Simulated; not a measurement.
The numbers below are computed, except where a source is named.
Q: These are the eigenvalues of the occupied orbitals of an atom or ion with whole-number occupations (hartree). Code: a radial shooting solver on a logarithmic mesh with Libxc functionals. Model: scalar-relativistic Kohn-Sham, PBE, spin-unpolarised, spherical densities, finite nucleus; Fermi nuclear charge, rms radius of each element as measured or else 0.836 A^(1/3) + 0.57 fm.

| orbital | eigenvalue |
|---|---|
| 1s | -4375.520 |
| 2s | -822.8283 |
| 2p | -681.7867 |
| 3s | -209.6375 |
| 3p | -170.5648 |
| 3d | -137.1046 |
| 4s | -54.88409 |
| 4p | -42.11725 |
| 4d | -29.42241 |
| 4f | -16.03957 |
| 5s | -13.40482 |
| 5p | -9.42949 |
| 5d | -5.27641 |
| 6s | -3.19174 |
| 6p | -2.18811 |
| 5f | -1.52494 |

Which element is it, and in what charge state? The configuration may be excited.

A: Z = 93, neptunium, charge +4: Np4+ in [Rn] 5f3. The list shows which subshells hold electrons but not how many an open one holds; the 1s level, -4375.5 hartree, gives Z - s = 93.5 by -(Z - s)^2/2, which with screening and relativity narrows Z to a few neighbours, and the depths of the outer levels then fix element, charge and occupations together.

Timing: the calculation behind this took 0.22 s on one thread (processor not recorded).
